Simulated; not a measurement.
`C[SiH2][GaH][Br]` + NH₃ → `[NH2][GaH][Br]` + `C[SiH3]` at 500 K and 1 bar (cleavage of the Ga–Si bond).

Isolated molecules relaxed with PBE0-D4/def2-TZVP; ΔE leaves out vibrations. CCSD(T)/CBS is the MP2 limit (def2-TZVPP, def2-QZVPP) plus CCSD(T) − MP2 in def2-TZVPP, frozen cores. This one scheme is used for every species. For Br, Ga outer-core shells are correlated without core-valence functions, which leaves a few kJ/mol of doubt a bond. Scalar relativity is left out up to krypton. One conformer a species, not always the lowest.

| species | CCSD(T)/CBS energy (Eh) | H − E (kJ/mol) | S (J/(mol·K)) |
| --- | --- | --- | --- |
| `C[SiH2][GaH][Br]` | -4828.06334 | 211.5 | 461.9 |
| NH₃ | -56.50880 | 108.2 | 211.8 |
| `[NH2][GaH][Br]` | -4553.84396 | 121.1 | 364.6 |
| `C[SiH3]` | -330.73916 | 189.7 | 296.8 |

H − E and S are ideal-gas, rigid-rotor, harmonic terms from PBE0-D4/def2-TZVP, for one conformer and one mirror image of each species. 1 Eh = 2625.50 kJ/mol, R = 8.31446 J/(mol·K).

**Question.** By hand: ΔE, ΔH, ΔS and ΔG.

**Answer.** ΔE = (-4553.84396) + (-330.73916) − (-4828.06334) − (-56.50880) = -0.01098 Eh = -28.8 kJ/mol. Δ(H − E) = 121.1 + 189.7 − 211.5 − 108.2 = -8.9, so ΔH = -37.7 kJ/mol. ΔS = 364.6 + 296.8 − 461.9 − 211.8 = -12.3 J/(mol·K). ΔG = -37.7 − 500 × (-12.3)/1000 = -31.6 kJ/mol.

**Question.** By hand: the equilibrium constant, and the temperature at which ΔG would vanish if ΔH and ΔS stayed fixed.

**Answer.** log₁₀ K = −ΔG/(RT ln 10) = 3.3. ΔG = 0 at ΔH/ΔS = 3065 K, far beyond where these terms or the molecules hold.

The number of gas molecules stays the same, so ΔS is small and ΔH decides. A doubt of 5 kJ/mol in ΔE shifts log₁₀ K by 0.5 here. Other conformers and mirror images would add mixing entropy, several J/(mol·K) or more a flexible species. Modes under 60 cm⁻¹, often nearly free rotors, make the harmonic entropy too high. These are equilibria of isolated gas molecules and say nothing of rates. Largest T1 diagnostic: 0.011 (customary marks: 0.02 for closed shells, 0.045 for open ones).

Wall times of runs on species here (4 to 10 atoms): PBE0-D4/def2-TZVPP single point (4 runs), 0.46 to 3.9 s each on 2 to 4 threads; CCSD(T)/def2-QZVPP single point, 10 s on 2 threads; PBE0-D4/def2-TZVP relaxation (4 runs), 2.4 s to 1.7 min each on 2 to 4 threads; MP2/def2-QZVPP single point (2 runs), 20 to 24 s each on 2 to 4 threads; CCSD(T)/def2-TZVPP single point (4 runs), 1.6 s to 3.4 min each on 2 to 4 threads; PBE0-D4/def2-TZVP vibrational analysis (4 runs), 7.5 s to 3.1 min each on 2 to 4 threads. They ran on various AMD EPYC and Arm Neoverse processors (where recorded). Some hosts were shared, so the times are rough. The program was a development build.
